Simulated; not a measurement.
Q: The mean radii <r> (bohr) of the occupied orbitals of an atom or ion are listed with their occupations. Method: scalar-relativistic Kohn-Sham, BLYP, spin-polarised, spherical densities, finite nucleus; Fermi nuclear charge, rms radius of each element as measured or else 0.836 A^(1/3) + 0.57 fm; computed with a radial shooting solver on a logarithmic mesh with Libxc functionals.

orbital  occ.      <r>
1s down     1  0.01105
1s up       1  0.01105
2s up       1  0.04635
2s down     1  0.04635
2p up       3  0.04520
2p down     3  0.04520
3s up       1   0.1202
3s down     1   0.1202
3p up       3   0.1279
3p down     3   0.1279
3d up       5   0.1173
3d down     5   0.1173
4s up       1   0.2572
4s down     1   0.2572
4p up       3   0.2835
4p down     3   0.2835
4d up       5   0.2927
4d down     5   0.2927
4f up       7   0.2806
4f down     7   0.2806
5s up       1   0.5153
5s down     1   0.5154
5p up       3   0.5893
5p down     3   0.5893
5d up       5   0.6746
5d down     5   0.6744
6s up       1    1.112
6s down     1    1.108
6p up       3    1.415
6p down     3    1.405
5f up       7   0.9018
5f down     7   0.8955
6d up       3    2.202

Name the element and its charge. Open shells, if any, are filled with parallel spins first.

A: Z = 105, dubnium, charge +2: Db2+ in [Rn] 5f14 6d3. The 1s radius gives Z: for a bare nucleus <r> = (2 gamma + 1)/(2Z) with gamma = sqrt(1 - (Z/c)^2), 0.01088 bohr for Z = 105, and screening makes it slightly larger (0.01105 here). The occupations add up to 103, and the charge is Z minus that.

Run time: the run behind this took 0.37 s (wall time) on one thread (processor not recorded).
